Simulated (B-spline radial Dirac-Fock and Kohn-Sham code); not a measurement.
## Energy-loss ionisation edge P3 (6p3/2) of Rf

System: atomic rutherfordium, configuration [Rn] 5f14 6d2 7s2 (predicted ground configuration). Calculated with an atomic code on a B-spline grid, using the first Born approximation with generalised oscillator strengths from a Dirac-Hartree-Slater potential (longitudinal and transverse terms; continuum final states only, so no white lines or fine structure). The edge is taken at 32.79 eV (orbital energy of the model).

Generalised oscillator strength df/dE of the whole subshell in 10⁻³ per eV, against momentum transfer:

```tsv
q (1/a₀)	1 eV above	3 eV above	150 eV above	250 eV above
0.0400	127	99.9	1.03	0.569
0.0527	127	100	1.03	0.569
0.0695	127	100	1.03	0.569
0.0916	127	100	1.04	0.569
0.121	127	101	1.04	0.570
0.159	128	101	1.05	0.571
0.210	128	102	1.06	0.573
0.277	128	103	1.09	0.576
0.365	128	104	1.13	0.583
0.481	126	105	1.22	0.594
0.634	120	103	1.38	0.615
0.836	105	94.2	1.72	0.658
1.10	76.3	71.8	2.48	0.752
1.45	39.4	38.8	4.25	0.989
1.91	13.0	13.1	8.40	1.67
2.52	4.07	4.14	16.0	3.89
3.33	1.24	1.30	16.5	10.7
4.39	0.0689	0.0754	7.17	13.6
5.78	0.0104	0.0111	0.632	3.21
7.62	0.00288	0.00312	0.104	0.160
10.0	0.00131	0.00141	0.0292	0.0379
13.2	4.25e-05	4.80e-05	0.00427	0.00763
17.5	2.66e-05	2.78e-05	0.000347	0.000618
23.0	9.84e-06	1.04e-05	0.000105	0.000176
30.3	5.77e-07	7.00e-07	1.85e-05	3.00e-05
40.0	2.85e-07	3.07e-07	3.26e-06	5.07e-06
```

As q goes to zero the values tend to the optical oscillator strength. At 250 eV above the edge the largest value on this grid is at q = 4.39 per a₀; a free electron at rest would take up the loss of 283 eV at q = 4.56 per a₀, where the Bethe ridge forms once the loss is well above the edge energy.
